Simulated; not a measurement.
Computed with an electronic-structure code on PBE0-D4/def2-TZVP structures; ΔE is electronic, products minus reactants. CBS: MP2 limit from def2 TZ/QZ plus the TZ coupled-cluster correction, frozen cores. DFT in def2-TZVPP. B3LYP here is the variant with VWN-RPA as its local correlation; programs differ in this. HSE06 is defined as in plane-wave codes. Each species was taken in one conformer, which may not be the lowest.

Consider the isomerisation: `OC(O)=C[SiH3]` → `C=C[SiH](O)O`.

```tsv
level	ΔE (kJ/mol)	difference from CCSD(T)/CBS
LDA (SPW92)	-238.1	60.2
PBE-D4	-252.3	46.0
revPBE-D4	-252.7	45.6
B97M-V	-274.7	23.6
PBE0-D4	-262.1	36.2
B3LYP-D4	-279.7	18.6
r2SCANh-D4	-273.4	24.9
HSE06-D4	-261.8	36.5
BHLYP-D4	-291.2	7.1
CAM-B3LYP-D4	-281.5	16.8
ωB97X-V	-272.7	25.6
ωB97M-V	-281.5	16.8
B2PLYP	-288.5	9.8
PBE-QIDH	-279.6	18.7
revPBE	-252.7	45.6
BLYP	-271.5	26.8
r2SCAN	-270.7	27.6
PBE0	-261.4	36.9
B3LYP	-278.4	19.9
r2SCANh	-273.2	25.1
r2SCAN0	-276.5	21.8
HSE06	-261.1	37.2
BHLYP	-289.7	8.6
CAM-B3LYP	-280.8	17.5
LC-ωPBE	-268.9	29.4
RPA@PBE/def2-TZVPP	-279.9	18.4
HF/def2-SVP	-245.0	53.3
MP2/def2-SVP	-242.5	55.8
CCSD/def2-SVP	-238.8	59.5
CCSD(T)/def2-SVP	-234.3	64.0
HF/def2-TZVPP	-295.6	2.7
MP2/def2-TZVPP	-298.9	-0.6
SCS-MP2/def2-TZVPP	-297.6	0.7
CCSD/def2-TZVPP	-294.2	4.1
CCSD(T)/def2-TZVPP	-290.7	7.6
HF/def2-QZVPP	-297.8	0.5
MP2/def2-QZVPP	-304.0	-5.7
SCS-MP2/def2-QZVPP	-303.0	-4.7
MP2/CBS(def2)	-306.4	-8.1
CCSD/CBS(def2)	-301.7	-3.4
CCSD(T)/CBS	-298.3	0
```

Largest T1 diagnostic among the species: 0.013.

From PBE to PBE0 (25 % exact exchange), in def2-TZVPP and without D4, ΔE moves by −10.0 kJ/mol. At CCSD(T), def2-SVP lies +64.0 kJ/mol from the extrapolated value and def2-TZVPP +7.6 kJ/mol.

CCSD(T)/CBS has its own doubt, a few kJ/mol and more with outer-core shells, so smaller differences from it don't rank the levels.

Wall-clock times of runs on species here (11 atoms): revPBE-D4/def2-TZVPP single point (2 runs), 1.7 to 2 s each; PBE0-D4/def2-TZVPP single point (2 runs), 2.5 to 2.8 s each; B3LYP-D4/def2-TZVPP single point (2 runs), 3.9 to 4.6 s each; wB97X-V/def2-TZVPP single point (2 runs), 6.5 to 7.5 s each; MP2/def2-QZVPP single point (2 runs), 20 to 22 s each; CCSD(T)/def2-TZVPP single point (2 runs), 2.3 to 2.7 min each. They ran on 4 threads of Arm Neoverse V2. The hosts were shared, so the times are rough. The program was a development build.
